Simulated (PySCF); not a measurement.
## How the electrostatic solvation energy scales with the dielectric constant

System: CH3NH-SiH2F (CH6FNSi), singlet, geometry from GFN2-xTB. Level: M062X/6-31G (PySCF). Sums are taken with unrounded values, so a last digit can differ.

IEF-PCM at a fixed geometry gives E(solvent) - E(gas) = -5.01 kcal/mol in acetonitrile (ε = 35.688). Other solvents: methanol (ε = 32.613), 2-propanol (ε = 19.264), toluene (ε = 2.3741).

**Question.** Estimate the other solvents by scaling with f(ε) = (ε - 1)/(2ε + 1) (Onsager, for a dipole).

**Answer.** f = 0.4793 for acetonitrile; each estimate is -5.01 × f(ε)/0.4793.
| solvent | f(ε) | estimate (kcal/mol) | IEF-PCM run (kcal/mol) |
|---|---|---|---|
| methanol | 0.4774 | -4.99 | -4.99 |
| 2-propanol | 0.4621 | -4.83 | -4.82 |
| toluene | 0.2390 | -2.50 | -2.46 |
The scaling leaves out higher multipoles, the cavity's shape and the solute's polarisation. Cavity and dispersion terms are in neither column.
